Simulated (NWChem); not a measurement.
**Ionisation of C2H4O2Si**

```xyz
9

C     -0.6708     0.0000    -1.2697
C      0.6708     0.0000    -1.2697
O      1.2559     0.0000    -0.0147
Si     0.0000     0.0000     1.1272
O     -1.2559     0.0000    -0.0147
H     -1.3445     0.0000    -2.1255
H      1.3445     0.0000    -2.1255
H      0.0000    -1.2218     1.9710
H      0.0000     1.2218     1.9710
```
Charge 0, spin multiplicity 1.

Everything below was run with NWChem. Structure: optimised with B3LYP/def2-SVP, a minimum by its harmonic frequencies. It is one conformer; others weren't searched.

Basis set: def2-TZVP. The species with one electron less has spin multiplicity 2 and keeps the geometry of the parent. Δ marks differences of total energies (open shells unrestricted). −ε marks an orbital energy of the parent. That orbital need not have the symmetry of the hole or added electron in the Δ rows.

B3LYP has NWChem's definition, with VWN1-RPA local correlation. The structure started from a generated list of species. No SCF solution was tested for a lower state.

Question: Order these methods by the first vertical ionisation energy they give, lowest first: −ε(HOMO) of B3LYP, −ε(HOMO) of PBE, −ε(HOMO) of HF, −ε(HOMO) of r2SCAN, ΔB3LYP, ΔPBE.

Answer: −ε(HOMO) of PBE (5.00 eV), −ε(HOMO) of r2SCAN (5.20 eV), −ε(HOMO) of B3LYP (6.00 eV), ΔPBE (8.26 eV), ΔB3LYP (8.45 eV), −ε(HOMO) of HF (8.90 eV)
